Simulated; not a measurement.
Single points on C6H10CoO6 (relaxed from a model of cis-Co(H2O)2(malonaldehydate)2, whose bonding it doesn't keep).

```yaml
crystal:
  periodic: [false, false, false]
  atoms:
    - {symbol: C, position_ang: [-2.012062, 1.390557, 0.860796]}
    - {symbol: C, position_ang: [-1.728164, 2.599993, 0.220176]}
    - {symbol: C, position_ang: [-0.460986, 2.904718, -0.350187]}
    - {symbol: C, position_ang: [0.540141, -2.813671, -0.607103]}
    - {symbol: C, position_ang: [0.424490, -2.596303, -1.991165]}
    - {symbol: C, position_ang: [0.325983, -1.325517, -2.603904]}
    - {symbol: Co, position_ang: [0.435307, 0.039828, -0.092268]}
    - {symbol: O, position_ang: [0.594934, -0.759373, 2.776042]}
    - {symbol: O, position_ang: [2.112662, 0.499950, 1.048693]}
    - {symbol: O, position_ang: [-1.255785, 0.353454, 0.941315]}
    - {symbol: O, position_ang: [0.532608, 2.135827, -0.440750]}
    - {symbol: O, position_ang: [0.567738, -1.914881, 0.305212]}
    - {symbol: O, position_ang: [0.321469, -0.179952, -2.045317]}
    - {symbol: H, position_ang: [0.624702, -1.545692, 2.177591]}
    - {symbol: H, position_ang: [-0.272716, -0.368870, 2.516816]}
    - {symbol: H, position_ang: [1.708963, 0.128876, 1.905504]}
    - {symbol: H, position_ang: [2.090355, 1.474611, 1.124434]}
    - {symbol: H, position_ang: [-2.998827, 1.304855, 1.377141]}
    - {symbol: H, position_ang: [-2.496262, 3.386313, 0.231715]}
    - {symbol: H, position_ang: [-0.329086, 3.951827, -0.730623]}
    - {symbol: H, position_ang: [0.617974, -3.870768, -0.258159]}
    - {symbol: H, position_ang: [0.414799, -3.478450, -2.647476]}
    - {symbol: H, position_ang: [0.241764, -1.317322, -3.718495]}
basis:
  gaussian: {orbitals: def2-SVP, initial_orbitals: start.molden}
magnetization: {spin_polarized: true, initial_magnetization: 3}
hamiltonian: {xc: pbe0, dispersion: d4}
scf: {omitted_lower_state_checks: [starts]}
output: {orbitals: {seedname: orbitals}}
```

The file start.molden holds the orbitals of an earlier run on this structure, at another level or in another basis.

```sh
$ dft run in.yaml --threads 2 --pin off --events-out ev --progress --plain --max-ram 22528MiB --backend cuda --devices 0, --max-vram 18GiB
```

Shortened log:

```
Functional definition: PBE0
2500 factors; integrals over basis functions are off by at most 1.7e-3 eV
mean field evaluation 1: about -56250.6058 eV, gradient 1.0e1 eV
mean field evaluation 2: about -56251.0532 eV, gradient 3.8e-1 eV
mean field evaluation 4: about -56251.7348 eV, gradient 6.8e-3 eV
mean field evaluation 8: about -56251.7348 eV, gradient 2.3e-5 eV
mean field -56251.73479658 eV, -2067.2131249792 hartree, gradient 4.8e-6 eV, S^2 3.755118; 0 other end points of the search recorded, 0 dependent functions left out
reference -56251.73484438 eV, -2067.2131267356 hartree; 62, 59 occupied and 187, 190 virtual orbitals, 2500 factors
Total energy: -56252.32001249 eV, -2067.2346312670 hartree
Checks for a lower state left out: starts
```

It took 8.1 s on 2 threads of AMD EPYC 7R13 on a shared host and a share (18 GiB) of an NVIDIA H100 80GB HBM3, peak host memory 0.95 GiB.

Geometry: PBE-D4/def2-SVP.

In the quartet geometry the species has come apart into loosely held pieces.
